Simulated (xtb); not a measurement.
xtb input:

```bash
xtb mol.xyz --gfn 1 --opt tight --chrg 0 --uhf 0
```
mol.xyz:
```
3

Sn     0.00624545     0.00001533     0.04778301
H     -0.14809190    -1.26562731    -1.19522083
H     -0.16418077     1.26486076    -1.19392983
```

Problem. What final total energy does it print?

Solution. -3.54406 Eh (GFN1-xTB).
